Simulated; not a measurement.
A set of 12 reactions (hydrogenolysis), with CCSD(T)/CBS values in kJ/mol:

```
                                                        reaction     ΔE
                                     `NB(O)F` + H₂ → `OBF` + NH₃   70.3
                     `C[S][GeH2][CH3]` + H₂ → `C[S][GeH3]` + CH₄  -31.2
         `O=C=[N][Al]([Cl])[Cl]` + H₂ → `O=C=[N][AlH][Cl]` + HCl  135.6
               `FB(S)[SiH2][SiH3]` + H₂ → `[SiH3][SiH2]BS` + H–F   91.2
         `[OH][GeH]([SH])[CH2]F` + H₂ → `F[CH2][GeH2][SH]` + H₂O   13.1
                   `C[SiH2][CH2][GeH3]` + H₂ → `C[SiH2]C` + GeH₄  -25.5
           `[CH3][Ga]([NH2])[SH]` + H₂ → `[CH3][GaH][NH2]` + H₂S   76.8
                           `CCBS[SiH3]` + H₂ → `CBS[SiH3]` + CH₄  -77.9
                 `O=C=[N][InH][Cl]` + H₂ → `O=C=[N][InH2]` + HCl  100.4
                          `F[SiH]1BC1` + H₂ → `B1C[SiH2]1` + H–F   96.3
                    `C=C[Si](O)(O)F` + H₂ → `C=C[SiH](O)O` + H–F  141.9
`[Cl][GeH2][NH][SiH](Cl)Cl` + H₂ → `[Cl][GeH3]` + `N[SiH](Cl)Cl`    7.1
```

Calculated with an electronic-structure code (gas phase, PBE0-D4/def2-TZVP geometries, no zero-point term in ΔE). CBS: MP2 limit from def2 TZ/QZ plus the TZ coupled-cluster correction, frozen cores. This one scheme is used for every species. DFT in def2-TZVPP. B3LYP here is the variant with VWN-RPA as its local correlation; programs differ in this. Elements past krypton have def2 core potentials. For Ga, Ge, In outer-core shells are correlated without core-valence functions, which leaves a few kJ/mol of doubt a bond. Scalar relativity is left out up to krypton. Each species was taken in one conformer, which may not be the lowest.

(1) Give the mean, mean absolute and largest difference (level minus CCSD(T)/CBS, kJ/mol) for: PBE-D4, r2SCAN-D4, B3LYP-D4, ωB97M-V, B2PLYP, PBE, PBE0, HF/def2-TZVPP, MP2/def2-TZVPP, SCS-MP2/def2-TZVPP, CCSD/def2-TZVPP, CCSD(T)/def2-TZVPP, SCS-MP2/def2-QZVPP, MP2/CBS(def2). (Estimate.)

The largest T1 diagnostic in the set is 0.017, for `O=C=[N][InH2]` (customary mark 0.02).

CCSD(T)/CBS is a level of theory with its own doubt, and the functionals carry their triple-zeta basis error, so these figures describe this set and don't rank the functionals.

Results:

(1) The calculation gave: 
```json
{"level": "PBE-D4", "mean": "-1.8", "mean absolute": "3.6", "largest": "7.4"}
{"level": "r2SCAN-D4", "mean": "3.1", "mean absolute": "6.2", "largest": "14.0"}
{"level": "B3LYP-D4", "mean": "-0.5", "mean absolute": "4.7", "largest": "10.7"}
{"level": "ωB97M-V", "mean": "-0.6", "mean absolute": "4.8", "largest": "9.5"}
{"level": "B2PLYP", "mean": "-2.9", "mean absolute": "6.0", "largest": "-12.8"}
{"level": "PBE", "mean": "-6.4", "mean absolute": "7.5", "largest": "-18.1"}
{"level": "PBE0", "mean": "-7.5", "mean absolute": "7.8", "largest": "-19.0"}
{"level": "HF/def2-TZVPP", "mean": "-11.6", "mean absolute": "13.0", "largest": "-31.6"}
{"level": "MP2/def2-TZVPP", "mean": "4.4", "mean absolute": "4.4", "largest": "8.7"}
{"level": "SCS-MP2/def2-TZVPP", "mean": "0.6", "mean absolute": "2.3", "largest": "7.4"}
{"level": "CCSD/def2-TZVPP", "mean": "-4.6", "mean absolute": "4.7", "largest": "-10.8"}
{"level": "CCSD(T)/def2-TZVPP", "mean": "-1.4", "mean absolute": "2.4", "largest": "-7.5"}
{"level": "SCS-MP2/def2-QZVPP", "mean": "1.4", "mean absolute": "1.8", "largest": "5.5"}
{"level": "MP2/CBS(def2)", "mean": "5.9", "mean absolute": "5.9", "largest": "9.6"}
```

Wall-clock times of runs on species here (2 to 14 atoms): PBE-D4/def2-TZVPP single point (33 runs), 0.1 to 4 s each on 2 to 4 threads, plus one NVIDIA H100 GPU for 2 of the runs; B3LYP-D4/def2-TZVPP single point (33 runs), 0.1 to 7.5 s each on 2 to 4 threads, plus one NVIDIA H100 GPU for 2 of the runs; B97M-V/def2-TZVPP single point (28 runs), 0.15 to 13 s each on 2 to 4 threads; wB97M-V/def2-TZVPP single point (33 runs), 0.15 to 18 s each on 2 to 4 threads, plus one NVIDIA H100 GPU for 2 of the runs; PBE0-D4/def2-TZVP relaxation (33 runs), 0.15 s to 5.1 min each on 2 to 4 threads, plus one NVIDIA H100 GPU for 3 of the runs; PBE0-D4/def2-TZVP vibrational analysis (28 runs), 0.15 s to 3.4 min each on 2 to 4 threads, plus one NVIDIA H100 GPU for one of the runs. They ran on various AMD EPYC, Arm Neoverse and Intel Xeon processors (where recorded). Some hosts and some GPUs were shared, and the program was a development build.
